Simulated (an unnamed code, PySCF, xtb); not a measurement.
Breaking the Si2–H4 bond in Cl2H2Si (SMILES Cl[SiH2]Cl) (multiplicity 1 held, fragments rigid). Energies count from the point at 1.470 Å.
Geometry at that point (charge 0, multiplicity 1):
```json
[
 {"atom": "Cl", "x (Å)": "-1.6761", "y (Å)": "0.4337", "z (Å)": "-0.0037"},
 {"atom": "Si", "x (Å)": "-0.0115", "y (Å)": "-0.7660", "z (Å)": "0.0237"},
 {"atom": "Cl", "x (Å)": "1.6883", "y (Å)": "0.3828", "z (Å)": "-0.0216"},
 {"atom": "H", "x (Å)": "-0.0165", "y (Å)": "-1.5412", "z (Å)": "1.2727"},
 {"atom": "H", "x (Å)": "-0.0307", "y (Å)": "-1.6168", "z (Å)": "-1.1749"}
]
```

```
level                                      energy at R = 4.704 Å (kJ/mol)  cost
-----------------------------------------  ------------------------------  ----
GFN2-xTB                                                            447.4     -
R-HF/3-21G                                                          753.1     -
R-HF/6-31G*                                                         765.8     -
U-HF/6-31G*                                                         321.6     -
R-HF/cc-pV(T+d)Z                                                    739.1     -
U-HF/cc-pV(T+d)Z                                                    322.0     -
R-PBE/cc-pV(T+d)Z                                                   489.6    ×1
U-PBE/cc-pV(T+d)Z                                                   372.3     -
R-r2SCAN/cc-pV(T+d)Z                                                530.9    ×2
U-r2SCAN/cc-pV(T+d)Z                                                380.0     -
U-B3LYP/6-31G*                                                      389.4     -
R-B3LYP/cc-pV(T+d)Z                                                 542.9    ×1
U-B3LYP/cc-pV(T+d)Z                                                 390.7     -
R-wB97X-V/cc-pV(T+d)Z                                               668.9    ×2
U-wB97X-V/cc-pV(T+d)Z                                               402.8     -
R-MP2/6-31G*                                                        479.5     -
R-MP2/cc-pV(T+d)Z                                                   521.7     -
U-MP2/cc-pV(T+d)Z                                                   390.2     -
R-SCS-MP2/cc-pV(T+d)Z                                               490.5     -
U-SCS-MP2/cc-pV(T+d)Z                                               403.0     -
R-CCSD/cc-pV(T+d)Z                                                  453.8     -
U-CCSD/cc-pV(T+d)Z                                                  399.8     -
R-CCSD(T)/cc-pV(T+d)Z                                               355.0    ×7
U-CCSD(T)/cc-pV(T+d)Z                                               399.4     -
CASSCF(2,2)/cc-pV(T+d)Z                                             361.5     -
SC-NEVPT2 on CASSCF(2,2)/cc-pV(T+d)Z                                382.0     -
FIC-NEVPT4(SD) on CASSCF(2,2)/cc-pV(T+d)Z                           397.8     -
FIC-MRCISD on CASSCF(2,2)/cc-pV(T+d)Z                               393.8     -
FIC-MRCISD+Q on CASSCF(2,2)/cc-pV(T+d)Z                             400.1     -
```

The rows run from 321.6 (U-HF/6-31G*) to 765.8 kJ/mol (R-HF/6-31G*). In cc-pV(T+d)Z the value moves R-HF 739.1, R-MP2 521.7, R-CCSD 453.8, R-CCSD(T) 355.0, a shift of -384.1 from R-HF to R-CCSD(T). At this distance restricted coupled cluster fails: R-CCSD ends too high and R-CCSD(T) falls too low, so neither gives the bond's true energy (U-CCSD(T) gives 399.4 and FIC-MRCISD+Q 400.1). The 4 U-functionals in cc-pV(T+d)Z without D3 or D4 span 30.5, from U-PBE to U-wB97X-V.

R- and RO- levels are restricted; in cc, def2 and unpolarised 6-31G sets they are followed outwards from rest. Unrestricted levels (U-) break spin symmetry where that is lower. Active spaces are followed from a long bond inwards. Curves can end on different states.

Cores are frozen in the correlated methods. Rows in 3-21G, 6-31G* carry no dispersion term and start afresh at each structure (6-31G* with six Cartesian d functions). MP2/6-31G* freezes PySCF's default core.

Doubts at one or more of the structures used: a restricted determinant that unrestricted orbitals would lower (R-HF/3-21G, R-HF/6-31G*, R-HF/cc-pV(T+d)Z, R-PBE/cc-pV(T+d)Z, R-r2SCAN/cc-pV(T+d)Z, R-B3LYP/cc-pV(T+d)Z, R-wB97X-V/cc-pV(T+d)Z, R-MP2/6-31G*, R-MP2/cc-pV(T+d)Z, R-SCS-MP2/cc-pV(T+d)Z, R-CCSD/cc-pV(T+d)Z, R-CCSD(T)/cc-pV(T+d)Z); a spin-contaminated determinant (U-HF/6-31G*, U-HF/cc-pV(T+d)Z, U-PBE/cc-pV(T+d)Z, U-r2SCAN/cc-pV(T+d)Z, U-B3LYP/6-31G*, U-B3LYP/cc-pV(T+d)Z, U-wB97X-V/cc-pV(T+d)Z, U-MP2/cc-pV(T+d)Z, U-SCS-MP2/cc-pV(T+d)Z, U-CCSD/cc-pV(T+d)Z, U-CCSD(T)/cc-pV(T+d)Z); other coupled-cluster roots lie near (R-CCSD/cc-pV(T+d)Z, R-CCSD(T)/cc-pV(T+d)Z); T1 above 0.05 (R-CCSD/cc-pV(T+d)Z, R-CCSD(T)/cc-pV(T+d)Z).

Run with the unnamed code with Gaussian orbitals; PySCF for 3-21G rows, 6-31G* rows; xtb for the GFN methods.  The GFN methods have no spin term and hold the electronic entropy of 300 K.

Costs are rough ratios of core time to R-PBE/cc-pV(T+d)Z (about 4 s over the structures, on one shared machine); a dash marks a level with no comparable run of its own.
